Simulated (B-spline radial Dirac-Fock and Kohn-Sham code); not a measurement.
## Mt⁹²⁺: scattering cross sections and density moments

System: Mt⁹²⁺, [Ne] 3s2 3p5 (predicted ground configuration).

The run's input, task.json:

```json
{"items": [{
  "Z": 109,
  "q": 92,
  "cfg": [[1, 0, 2], [2, 0, 2], [2, 1, 6], [3, 0, 2], [3, 1, 5]],
  "A": 277,
  "rrms": 6.0196,
  "do": ["scatter"],
  "s": [0.0, 0.04, 0.05, 0.06, 0.08, 0.09, 0.12, 0.14, 0.17, 0.21, 0.26, 0.31, 0.38, 0.47, 0.57, 0.7, 0.86, 1.05, 1.28, 1.57, 1.92, 2.35, 2.87],
  "pz": [0, 0.1, 0.14, 0.21, 0.3, 0.44, 0.63, 0.92, 1.3, 1.9, 2.8, 4.0, 5.8, 8.4, 12.0, 18.0, 25.0, 37.0, 53.0, 77.0, 110.0],
  "hv_scatter": [8047.8, 10000, 17479.3, 20000, 30000, 100000, 200000, 1000000]
}]}
```

Launch: `python xray_run.py task.json out`

These are calculated numbers from a radial finite-basis atomic code; the model is configuration-average Dirac-Fock orbitals.

* Sum of ⟨r⟩: 1.122 bohr
* Sum of ⟨r²⟩: 0.1165 bohr²
* Sum of ⟨1/r⟩: 749.97 per bohr
* Langevin diamagnetic susceptibility: -0.0923 × 10⁻⁶ cm³/mol
* Lamb shielding (α²/3)Σ⟨1/r⟩: 13310 ppm

Coherent scattering is the Thomson cross section weighted by f₀², without anomalous dispersion; incoherent scattering is Klein-Nishina weighted by S. The Lamb formula is the non-relativistic shielding expression. Electron correlation is left out. A dash stands where the photon energy is too low for the impulse approximation behind that column.

| hν (keV) | coherent (b) | incoherent (b) | incoherent per electron (b) |
| --- | --- | --- | --- |
| 8.0478 | 188.2 | – | – |
| 10 | 186.1 | – | – |
| 17.4793 | 174.6 | – | – |
| 20 | 169.8 | – | – |
| 30 | 148.2 | – | – |
| 100 | 52.72 | 3.892 | 0.229 |
| 200 | 20.89 | 4.608 | 0.271 |
| 1000 | 1.409 | 3.342 | 0.197 |

Incoherent scattering overtakes coherent scattering between 200 and 1000 keV.
